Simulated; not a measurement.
Basis-set extrapolation for C2H7AlOSi, SMILES `C=[C]([AlH2])[SiH2]O` (PBE0-D4/def2-TZVP geometry, frozen core). Multiplicity 1, RHF reference.

|  | def2-TZVPP | def2-QZVPP |
| --- | --- | --- |
| HF | -685.628471 | -685.652094 |
| MP2 correlation | -0.764240 | -0.819738 |
| CCSD(T) correlation | -0.844765 | not run |

Energies in hartree. Use E(X) = E(∞) + A·exp(−7.88·√X) for Hartree–Fock and E(X) = E(∞) + B·X^(−2.97) for correlation, with X = 3 and 4, and add CCSD(T) minus MP2 of the smaller set to the MP2 limit.

Task: What is the CCSD(T) energy at the basis-set limit?

Result: HF limit: -685.652094 + (-0.023623) × 0.13774 = -685.65535. MP2 limit: -0.819738 + (-0.055498) × 0.74074 = -0.86085. Higher-order term: -0.844765 − (-0.764240) = -0.08052. Total: -686.59672 hartree, 77.5 kcal/mol below CCSD(T)/def2-TZVPP.

Wall times of runs on this molecule (12 atoms): PBE0-D4/def2-TZVPP single point, 3.5 s; PBE0-D4/def2-TZVP vibrational analysis, 2.9 min. They ran on 4 threads (processor not recorded). The program was a development build.
